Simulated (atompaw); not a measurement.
Building the PAW (atompaw) potential for Am (PBE, scalar-relativistic).

atompaw 4.2.0.5 input, output lines left out:

```
Am 95
GGA-PBE scalarrelativistic loggrid 2001 logderivrange -6 5 276
7 7 6 5 0 0
7 1 0
6 2 0
5 3 7
0 0 0
c
c
c
c
c
v
v
c
c
c
c
v
v
c
c
c
v
c
v
3
3.00 2.25 2.00 2.90
n
n
y
2.25
n
y
0.35
n
bloechl besselshape
4 1 ultrasoft
```

Results:

```json
{
  "Cutoffs needed": "45 Ry and 55 Ry (the cutoffs (Ry, on a coarse ladder) from which the occupation-weighted sum of valence levels, in a spherical-Bessel basis at the reference potential, stays within 10 and 1 mRy of its value at 400 Ry)",
  "Ghost test": "no extra level below or beside the all-electron valence levels (s, p, d, f tested) (spherical-Bessel basis up to 400 Ry, 20 bohr box)",
  "Lowest eigenvalue of the overlap operator": "0.17 (s channel)",
  "Overlap eigenvalues printed by atompaw (projector basis)": "0.0308, 0.17, 0.183, 1.18, 2.1, 5.67, 5.84, 11.4",
  "Share of each valence orbital outside the PAW sphere": "6s 0 %, 7s 77 %, 6p 4 %, 7p 96 %, 6d 58 %, 5f 4 %"
}
```

Generation and tests took about 11 s on one core of a shared server CPU.
